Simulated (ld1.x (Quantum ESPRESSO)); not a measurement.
**fluorine ultrasoft: all-electron and pseudo phase curves**

```
Element                 : fluorine (F)
Generator               : ld1.x (Quantum ESPRESSO) 7.5
Type                    : ultrasoft
Functional              : PW91
Relativity              : scalar-relativistic
Frozen core             : [He]
Valence charge          : 7
Reference configuration : 2s2 2p3 (charge +2)
Partial waves           : 2s (bound): rcut 0.60, rcutus 0.70 bohr; 2s channel at -2.7 Ry: rcut 0.60, rcutus 0.70 bohr; 2p (bound): rcut 1.35, rcutus 1.70 bohr; 2p channel at 1.2 Ry: rcut 1.35, rcutus 1.70 bohr
Local potential         : all-electron potential smoothed inside 0.55 bohr (lloc = -1)
Core correction         : none
Augmentation charge     : built from norm-conserving waves at rcut, not smoothed further
```

The phase is arctan(r·u′/u) with u = r·R(r), unwrapped; energies in Ry, scanned from -7 to 5 Ry. A pole is an energy at which the radial function vanishes at the test radius. The pseudo phase is shifted by a multiple of π to meet the all-electron one at the reference energy, and phase errors are pseudo minus all-electron; the curves can meet again beyond the range given. Levels narrower than the energy grid can be missing from the lists of poles.

Q: For each channel, where are the poles, and over which energies does the pseudopotential scatter like the atom?

A:

```
channel  radius (bohr)  reference energy (Ry)  poles, all-electron  poles, pseudo  unbroken range about the reference energy with phases within 0.05 rad  phase error 1 Ry above the reference energy (rad)
      s           1.84                  -5.00                -4.65          -4.65                                                        the whole range                                             +0.000
      p           1.84                  -3.61                -3.25          -3.21                                                           -3.8 to -2.5                                             +0.045
```

A Bessel basis up to 400 Ry misses an occupied level by 2.76 Ry, so cutoffs and ghosts were not judged.

Phases in the s channel:

```
E (Ry)  all-electron  pseudo
 -7.00         1.266   1.266
 -6.74         1.246   1.246
 -6.48         1.218   1.218
 -6.22         1.178   1.178
 -5.96         1.112   1.112
 -5.70         0.983   0.982
 -5.44         0.606   0.605
 -5.18        -0.677  -0.677
 -4.92        -1.373  -1.373
 -4.66        -1.567  -1.567
 -4.40        -1.655  -1.655
 -4.14        -1.708  -1.708
 -3.88        -1.746  -1.746
 -3.62        -1.776  -1.776
 -3.36        -1.803  -1.803
 -3.10        -1.828  -1.828
 -2.84        -1.852  -1.852
 -2.58        -1.877  -1.877
 -2.32        -1.904  -1.904
 -2.06        -1.934  -1.934
 -1.80        -1.967  -1.967
 -1.54        -2.005  -2.005
 -1.28        -2.051  -2.051
 -1.02        -2.106  -2.106
 -0.76        -2.174  -2.174
 -0.50        -2.260  -2.260
 -0.24        -2.373  -2.373
  0.02        -2.523  -2.523
  0.28        -2.721  -2.721
  0.54        -2.972  -2.973
  0.80        -3.261  -3.262
  1.06        -3.547  -3.547
  1.32        -3.790  -3.790
  1.58        -3.979  -3.979
  1.84        -4.121  -4.121
  2.10        -4.228  -4.228
  2.36        -4.311  -4.311
  2.62        -4.375  -4.375
  2.88        -4.427  -4.427
  3.14        -4.469  -4.469
  3.40        -4.505  -4.505
  3.66        -4.535  -4.535
  3.92        -4.561  -4.561
  4.18        -4.583  -4.583
  4.44        -4.603  -4.603
  4.70        -4.621  -4.621
  4.96        -4.637  -4.637
```

Run time: the calculation behind this took 3.5 s of wall time on one thread (processor not recorded).
